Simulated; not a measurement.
```yaml
crystal:
  periodic: [false, false, false]
  atoms:
    - {symbol: Zr, position_ang: [0.164869, -0.000848, 0.003652]}
    - {symbol: C, position_ang: [-1.810181, 0.188381, 1.556912]}
    - {symbol: C, position_ang: [-0.894555, 1.204154, 1.954620]}
    - {symbol: C, position_ang: [0.273479, 0.565479, 2.474611]}
    - {symbol: C, position_ang: [0.080049, -0.841355, 2.395509]}
    - {symbol: C, position_ang: [-1.203586, -1.078169, 1.814843]}
    - {symbol: H, position_ang: [-2.808311, 0.350817, 1.132434]}
    - {symbol: H, position_ang: [-1.046626, 2.286869, 1.867259]}
    - {symbol: H, position_ang: [1.171001, 1.075153, 2.842127]}
    - {symbol: H, position_ang: [0.798504, -1.609816, 2.699154]}
    - {symbol: H, position_ang: [-1.644754, -2.062390, 1.613320]}
    - {symbol: C, position_ang: [-1.657051, -0.624806, -1.598351]}
    - {symbol: C, position_ang: [-0.470089, -1.184881, -2.149505]}
    - {symbol: C, position_ang: [0.389678, -0.110260, -2.525881]}
    - {symbol: C, position_ang: [-0.275022, 1.115553, -2.232908]}
    - {symbol: C, position_ang: [-1.535245, 0.802023, -1.645943]}
    - {symbol: H, position_ang: [-2.519705, -1.188571, -1.222356]}
    - {symbol: H, position_ang: [-0.239189, -2.251804, -2.241377]}
    - {symbol: H, position_ang: [1.399661, -0.211736, -2.940617]}
    - {symbol: H, position_ang: [0.127220, 2.120039, -2.401137]}
    - {symbol: H, position_ang: [-2.287542, 1.528382, -1.314308]}
    - {symbol: C, position_ang: [1.542366, 1.734053, 0.003380]}
    - {symbol: C, position_ang: [2.378544, 2.650550, 0.011474]}
    - {symbol: H, position_ang: [3.113340, 3.446620, 0.018067]}
    - {symbol: C, position_ang: [1.525643, -1.749169, -0.012824]}
    - {symbol: C, position_ang: [2.351135, -2.674908, -0.039689]}
    - {symbol: H, position_ang: [3.076367, -3.479390, -0.062465]}
basis:
  gaussian: {orbitals: def2-TZVP}
magnetization: {spin_polarized: true, initial_magnetization: 2}
hamiltonian: {xc: pbe0, dispersion: d4}
scf: {omitted_lower_state_checks: [starts]}
output: {orbitals: {seedname: orbitals}}
```

```sh
$ dft run in.yaml --threads 4 --pin off --events-out ev --progress --plain --max-ram 6963MiB
```

Q: Does this run fit into the memory that it is given?

A: No. It has 546 basis functions, and the program plans for 10 GiB where 7 GiB are given.

Cost: the PBE0-D4/def2-TZVP single point behind this (27 atoms in its input) lasted 22 s of wall time on 4 threads of Arm Neoverse V2. The host was shared, and the program was a development build.
